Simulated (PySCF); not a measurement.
Match each property card to its molecule.

Structures:
1. `N#C[C@@H]1COCC[SiH2]1`
2. `CC[c-]12->[Zr+]345([Cl])([Cl])([Cl])<-[cH]([cH]->3[cH]->41)[cH]->52`
3. `C[N+](C)(C)[AlH2-][O][GeH3]`
4. `C1=CC=C2N=C3C=CC=CC3=CC2=C1`
5. `FC(F)C1=CC=CC=CB1`

Card P (geometry GFN2-xTB):
- Rotational constants A, B, C: 3.010, 1.325, 0.984 GHz
- Static isotropic polarisability (wB97X-D/def2-SVPD): 88.7 au
- HOMO energy (wB97X-D/def2-SVPD): -9.88 eV
- Lowest triplet excitation (Tamm–Dancoff) (TDA wB97X-D/def2-SVPD): 6.45 eV
- 13C chemical shifts (computed TMS as zero) by class (GIAO PBE0/pcSseg-1): 123.0 (1 C), 73.4 (1 C), 71.3 (1 C), 10.9 (1 C), 10.4 (1 C) ppm
- Dipole moment (wB97X-D/def2-SVPD): 4.40 D
- Lowest singlet excitation (TDDFT wB97X-D/def2-SVPD): 7.36 eV (168 nm, f = 0.008)

Card Q (geometry PBE0-D3(BJ)/def2-SVP):
- Rotational constants A, B, C: 2.161, 0.467, 0.384 GHz
- Static isotropic polarisability (CAM-B3LYP/def2-SVPD): 170.3 au
- Strongest line among the 10 lowest singlet transitions (TDDFT CAM-B3LYP/def2-SVPD): S5 at 5.49 eV (226 nm, f = 1.970)
- Point group: C2v
- Lowest singlet excitation (TDDFT CAM-B3LYP/def2-SVPD): 3.63 eV (341 nm, f = 0.068)

Card R (geometry PBE0-D3(BJ)/def2-SVP):
- Rotational constants A, B, C: 0.771, 0.457, 0.441 GHz
- Static isotropic polarisability (B3LYP/def2-SVPD): 158.5 au
- Dipole moment (B3LYP/def2-SVPD): 4.66 D
- 13C chemical shifts (computed TMS as zero) by class (GIAO KT2/pcSseg-1 (def2-TZVP on Zr)): 132.4 (1 C), 113.0 (2 C), 111.2 (2 C), 29.3 (1 C), 20.9 (1 C) ppm
- Lowest triplet excitation (Tamm–Dancoff) (TDA B3LYP/def2-SVPD): 3.95 eV
- HOMO energy (B3LYP/def2-SVPD): -7.54 eV
- Point group: C1

Card S (geometry PBE0-D3(BJ)/def2-SVP):
- Rotational constants A, B, C: 3.329, 0.557, 0.537 GHz
- Static isotropic polarisability (B3LYP/def2-SVPD): 109.9 au
- Strongest line among the 10 lowest singlet transitions (TDDFT B3LYP/def2-SVPD): S8 at 7.12 eV (174 nm, f = 0.059)
- 13C chemical shifts (computed TMS as zero) by class (GIAO KT2/pcSseg-1): 46.9 (3 C) ppm
- Dipole moment (B3LYP/def2-SVPD): 4.54 D
- HOMO energy (B3LYP/def2-SVPD): -6.83 eV

Card T (geometry PBE0-D3(BJ)/def2-SVP):
- Rotational constants A, B, C: 2.670, 0.871, 0.690 GHz
- Static isotropic polarisability (CAM-B3LYP/def2-SVPD): 101.1 au
- Lowest triplet excitation (Tamm–Dancoff) (TDA CAM-B3LYP/def2-SVPD): 2.73 eV
- Lowest singlet excitation (TDDFT CAM-B3LYP/def2-SVPD): 4.60 eV (269 nm, f = 0.164)
- HOMO energy (CAM-B3LYP/def2-SVPD): -8.61 eV
- 13C chemical shifts (computed TMS as zero) by class (GIAO PBE0/pcSseg-1): 166.8 (1 C), 163.8 (1 C), 156.1 (1 C), 149.9 (1 C), 145.1 (1 C), 142.7 (1 C), 120.1 (1 C) ppm
- Strongest line among the 10 lowest singlet transitions (TDDFT CAM-B3LYP/def2-SVPD): S7 at 6.17 eV (201 nm, f = 0.612)

Species are written as SMILES; each is one conformer at its optimised geometry, gas phase (atoms past krypton carry core potentials, spin–orbit coupling is left out). Electronic properties by PySCF. NMR classes are plain means over equivalent atoms (diastereotopic ones count apart unless rotation or inversion swaps them), as if these changed places fast.

Which card belongs to which structure?

P = 1, Q = 4, R = 2, S = 3, T = 5. What ties each card to its structure:
- 1 (card P), C5H9NOSi, monoisotopic mass 127.0 u, 8 heavy atoms: 5 C in 5 classes; the least shielded carbon (123.0 ppm) is a nitrile carbon; an asymmetric top with C = 0.984 GHz, the highest such constant on the cards; polarisability 88.7 au for 68 electrons; dipole 4.40 D.
- 2 (card R), C7H9Cl3Zr, monoisotopic mass 287.9 u, 11 heavy atoms: 7 C in 5 classes; the least shielded carbon (132.4 ppm) is a carbon bonded to 3 C and Zr; an asymmetric top with C = 0.441 GHz; polarisability 158.5 au for 142 electrons; dipole 4.66 D. NMR values of atoms bound to Zr lack the spin–orbit term that these neighbours bring.
- 3 (card S), C3H14AlGeNO, monoisotopic mass 181.0 u, 7 heavy atoms: 3 C in 1 class; an asymmetric top with C = 0.537 GHz; polarisability 109.9 au for 92 electrons; dipole 4.54 D.
- 4 (card Q), C13H9N, monoisotopic mass 179.1 u, 14 heavy atoms: point group C2v; an asymmetric top with C = 0.384 GHz, the lowest such constant on the cards; polarisability 170.3 au for 94 electrons.
- 5 (card T), C7H7BF2, monoisotopic mass 140.1 u, 10 heavy atoms: 7 C in 7 classes; the least shielded carbon (166.8 ppm) is an unsaturated ring carbon; an asymmetric top with C = 0.690 GHz; polarisability 101.1 au for 72 electrons.

Wall times: PBE0/pcSseg-1 NMR shielding (2 runs, 17 atoms), 17 to 55 s each on one thread; TDDFT wB97X-D/def2-SVPD (17 atoms), 76 s on one thread; TDDFT CAM-B3LYP/def2-SVPD (2 runs, 17 to 23 atoms), 60 s to 1.8 min each on 1 to 2 threads; KT2/pcSseg-1 NMR shielding (21 atoms), 1.7 min on one thread; KT2/pcSseg-1 Zr:def2-TZVP NMR shielding (20 atoms), 1.9 min on one thread; PBE0-D3(BJ)/def2-SVP geometry optimisation (4 runs, 17 to 23 atoms), 90 s to 8.7 min each on 1 to 2 threads; TDDFT B3LYP/def2-SVPD (2 runs, 20 to 21 atoms), 2.3 to 14 min each on one thread. They ran on various AMD EPYC and Arm Neoverse processors. This isn't a like-for-like benchmark. The hosts were shared, so the times are rough.
